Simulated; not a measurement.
Species: HBCl, SMILES `[BH-]Cl` (charge -1, multiplicity 3).

Problem. Give a relaxed geometry from B3LYP-D3(BJ)/def2-TZVPD.

Solution. The relaxation of the triplet ends at this bent minimum (outside a Z-matrix the atoms follow the SMILES, hydrogens last).
Z-matrix (Å, degrees):
```
B
H 1 1.2014
Cl 1 1.8615 2 120.29
```
